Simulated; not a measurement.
All-electron atom: the plutonium ion Pu42+ in [Kr] 4d10 4f6.

Calculated with a radial shooting solver on a logarithmic mesh with Libxc functionals: Dirac Kohn-Sham, relativistic LDA (MacDonald-Vosko exchange, VWN5 correlation), spin-unpolarised, spherical densities, finite nucleus; open shells fill j = l - 1/2 first; Fermi nuclear charge, rms radius 5.8948 fm.

Energy parts (hartree):
part                       energy
total                 -28533.7132
kinetic                35341.3762
electron-nucleus      -70621.7737
Hartree                 7085.6845
exchange-correlation    -339.0003

Orbitals (lengths in bohr, moments of r in powers of bohr; r(90%) holds 90 % of the orbital's charge):
orbital,occ.,eigenvalue (hartree),r(90%)
1s1/2,2,-4506.501,0.0247
2s1/2,2,-900.4493,0.0871
2p1/2,2,-872.4456,0.0752
2p3/2,4,-718.3052,0.0891
3s1/2,2,-275.0614,0.210
3p1/2,2,-262.1712,0.202
3p3/2,4,-226.0744,0.227
3d3/2,4,-205.5840,0.203
3d5/2,6,-198.2802,0.210
4s1/2,2,-112.2290,0.426
4p1/2,2,-106.3563,0.425
4p3/2,4,-95.72515,0.467
4d3/2,4,-86.41598,0.463
4d5/2,6,-84.34272,0.474
4f5/2,6,-72.58951,0.448
4f7/2,0,-71.97763,0.453

The highest occupied level is 4f5/2 at -1975.3 eV. The electron density at the nucleus is 7.1e+06 e/bohr^3. Summed over all electrons, <r^2> = 3.105 bohr^2, which gives a Langevin (diamagnetic) susceptibility term of -2.46 x 10^-6 cm^3/mol.

Run time: the run behind this needed 0.11 s on one thread (processor not recorded).
